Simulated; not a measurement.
Program: an electronic-structure code. Geometries: PBE0-D4/def2-TZVP. ΔE: electronic, gas phase. CCSD(T)/CBS adds triple-zeta CCSD(T) − MP2 to the extrapolated MP2 energy (def2 sets, frozen cores). DFT in def2-TZVPP. For Br, Ga outer-core shells are correlated without core-valence functions, which leaves a few kJ/mol of doubt a bond. Scalar relativity is left out up to krypton. One conformer a species, not always the lowest. Close contacts that the SMILES don't draw, and that count in the energies: Cl···B 2.17 Å in `C[SiH2]BCCl`.

Reaction (redistribution): `C[SiH2][GaH][Br]` + `OBCCl` → `C[SiH2]BCCl` + `[OH][GaH][Br]`

(1) Is it downhill or uphill in electronic energy at CCSD(T)/CBS, and by how much? (Estimate.)

(2) What do these levels give: PBE-D4, MP2/def2-TZVPP, CCSD/def2-TZVPP, HF/def2-QZVPP, SCS-MP2/def2-QZVPP, MP2/CBS(def2)? (Estimate.)

Largest T1 diagnostic among the species: 0.012.

Answers

(1) The calculation gave: Uphill: ΔE = +122.6 kJ/mol.

(2) Computed: PBE-D4 125.4, MP2/def2-TZVPP 114.1, CCSD/def2-TZVPP 124.2, HF/def2-QZVPP 140.3, SCS-MP2/def2-QZVPP 117.7, MP2/CBS(def2) 116.8 kJ/mol.

In def2-TZVPP, CCSD(T) changes the Hartree–Fock value by −21.4 kJ/mol (the triples alone add −4.3 kJ/mol) and MP2 changes it by −27.2 kJ/mol. From PBE to PBE0 (25 % exact exchange), in def2-TZVPP and without D4, ΔE moves by +3.1 kJ/mol.

Wall times of runs on species here (5 to 13 atoms): PBE-D4/def2-TZVPP single point (4 runs), 2.4 to 3.4 s each; CCSD(T)/def2-TZVPP single point (4 runs), 54 s to 3.6 min each. They ran on 2 to 4 threads of various AMD EPYC and Arm Neoverse processors (where recorded). Some hosts were shared, so the times are rough. The program was a development build.
